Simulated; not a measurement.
Reaction (formal exchange of groups at a B–S bond): `B[S][GaH][SiH3]` + `N=CF` → `BC(=N)F` + `[SiH3][GaH][SH]`

Isolated molecules relaxed with PBE0-D4/def2-TZVP; ΔE leaves out vibrations. CCSD(T)/CBS adds triple-zeta CCSD(T) − MP2 to the extrapolated MP2 energy (def2 sets, frozen cores). This one scheme is used for every species. Functionals use def2-TZVPP. B3LYP here is the variant with VWN-RPA as its local correlation; programs differ in this. HSE06 is defined as in plane-wave codes. For Ga outer-core shells are correlated without core-valence functions, which leaves a few kJ/mol of doubt a bond. Scalar relativity is left out up to krypton. Each species was taken in one conformer, which may not be the lowest.

Task: Is it downhill or uphill in electronic energy at CCSD(T)/CBS, and by how much? (Estimate.)

Result: The calculation gave: Uphill: ΔE = +19.3 kcal/mol.

Task: What do these levels give: B97M-V, PBE0-D4, B3LYP-D4, r2SCANh-D4, HSE06-D4, ωB97X-V, B2PLYP, CAM-B3LYP, LC-ωPBE, RPA@PBE/def2-TZVPP, HF/def2-TZVPP, HF/CBS(def2)? (An estimate is asked.)

Result: Computed: B97M-V 19.2, PBE0-D4 20.0, B3LYP-D4 18.7, r2SCANh-D4 19.3, HSE06-D4 19.9, ωB97X-V 18.8, B2PLYP 18.7, CAM-B3LYP 17.5, LC-ωPBE 18.9, RPA@PBE/def2-TZVPP 19.0, HF/def2-TZVPP 17.2, HF/CBS(def2) 17.0 kcal/mol.

Largest T1 diagnostic among the species: 0.014.

From BLYP to BHLYP (50 % exact exchange), in def2-TZVPP and without D4, ΔE moves by +1.2 kcal/mol. In def2-TZVPP, CCSD(T) changes the Hartree–Fock value by +2.5 kcal/mol (the triples alone add +0.5 kcal/mol) and MP2 changes it by +3.8 kcal/mol. Leaving LDA and LC-ωPBE aside and taking each functional with its dispersion term where it has one, the values, not all of them listed here, spread over 2.2 kcal/mol, from BLYP-D4 to PBE-QIDH. LDA lies +0.8 kcal/mol from PBE without D4.

Wall-clock times of runs on species here (5 to 10 atoms): BLYP-D4/def2-TZVPP single point (4 runs), 0.65 to 4 s each on 2 threads; B3LYP-D4/def2-TZVPP single point (4 runs), 0.95 to 9.5 s each on 2 threads; wB97X-V/def2-TZVPP single point (4 runs), 2.4 to 14 s each on 2 threads; PBE0-D4/def2-TZVP vibrational analysis (4 runs), 18 s to 2.4 min each on 2 threads, plus one NVIDIA H100 GPU for one of the runs. They ran on various AMD EPYC, Arm Neoverse and Intel Xeon processors. The hosts and some GPUs were shared with other jobs. The program was a development build.
